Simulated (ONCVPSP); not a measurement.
Configuration tests for tantalum (Ta) (ONCV)

| Property | Result |
| --- | --- |
| Element | Ta (Z = 73) |
| Generator | ONCVPSP 4.0.1 |
| Type | optimised norm-conserving Vanderbilt (ONCV) |
| Functional | PBE |
| Relativity | scalar-relativistic |
| Frozen core | [Kr] 4d10 4f14 |
| Valence charge | 13 |
| Reference configuration | 5s2 5p6 5d3 6s1.5 6p0.5 |
| Partial waves | 5s+6s: rc 1.45 bohr, ncon 4, nbas 8, qcut 7.8 1/bohr, 2 projectors; 5p+6p: rc 1.70 bohr, ncon 3, nbas 7, qcut 8.2 1/bohr, 2 projectors; 5d: rc 2.55 bohr, ncon 3, nbas 8, qcut 6.1 1/bohr, 1 projector |
| Local potential | polynomial inside 1.30 bohr (lpopt 5, dvloc0 6 Ha) |
| Core correction | none |

Energies are relative to the spin-unpolarised reference configuration 5s2 5p6 5d3 6s1.5 6p0.5; without spin polarisation the order of configurations can differ from experiment. Not all tests gave a result: 1 of 4 tests not solved or not reliable.

| valence configuration | charge | ΔE all-electron (eV) | error AE − PS (meV) |
| --- | --- | --- | --- |
| 5s2 5p6 5d3 6s2 6p0 | 0 | -2.056 | +0.8 |
| 5s2 5p6 5d3 6s1 6p0 | +1 | 6.411 | -0.9 |
| 5s2 5p6 5d3 6s0 6p0 | +2 | 21.384 | +6.6 |

Levels in the configuration 5s2 5p6 5d3 6s1 6p0:

| level | all-electron (eV) | pseudo (eV) |
| --- | --- | --- |
| 5s | -80.206 | -80.213 |
| 5p | -46.622 | -46.627 |
| 5d | -10.487 | -10.488 |
| 6s | -11.620 | -11.615 |

Time and hardware: the ONCVPSP run behind this took 3.7 s (wall time) on one thread (processor not recorded).
